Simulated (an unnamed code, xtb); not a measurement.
# Isomers of C8H5N in order of energy

5 gas-phase structures of C8H5N, from a drawn sample of its isomers (lower ones may exist). Each was relaxed with GFN2-xTB:

A. `C#C[C@@H]1C=CC=C1C#N`, a singlet
B. `C#CC1=C(C#N)CC1=C`, a singlet
C. `C#Cc1ccn(C#C)c1`, a singlet
D. `C#CC1(C#N)C=CC=C1`, a singlet
E. `C#CC1=CC=C[C@@H]1C#N`, a singlet

Task: Make a reasoned guess at their ranking by r2SCAN-D4/def2-SVP single-point energy.

Result: Calculated order at r2SCAN-D4/def2-SVP: E (0.0), A (5.1), D (57.9), B (79.6), C (90.8) kJ/mol.

Energies above the lowest of each column, in kJ/mol; the last columns are at PBE0-D3(BJ)/def2-SVP geometries and were run for some of them only (a dash: not run or not comparable):

| structure | GFN2-xTB | HF/STO-3G | r2SCAN-D4/def2-SVP | PBE0-D3(BJ)/def2-SVP | CCSD(T)/def2-SVP + ΔMP2/def2-TZVPP |
| --- | --- | --- | --- | --- | --- |
| E | 17.7 | 0.1 | 0.0 | 0.0 | 0.0 |
| A | 24.0 | 0.0 | 5.1 | 5.9 | 5.1 |
| D | 53.6 | 39.8 | 57.9 | 53.7 | 37.9 |
| B | 106.7 | 105.3 | 79.6 | 85.5 | – |
| C | 0.0 | 143.2 | 90.8 | – | – |

CCSD(T)/def2-SVP + ΔMP2/def2-TZVPP puts E lowest of those it was run on; GFN2-xTB picks C. Frequencies (GFN2-xTB) were run for A, D, E alone. ΔMP2 is the change of the MP2 energy from the smaller to the larger basis.

Over these structures GFN2-xTB departs from r2SCAN-D4/def2-SVP by 33.8 kJ/mol on average once a common shift is removed. The r2SCAN-D4/def2-SVP energy: about 2.1 s on a shared host (unnamed code).

Hardware used for the timed runs behind this: 4 threads of Arm Neoverse V1. The machines were shared with other jobs. The unnamed code was a development build.
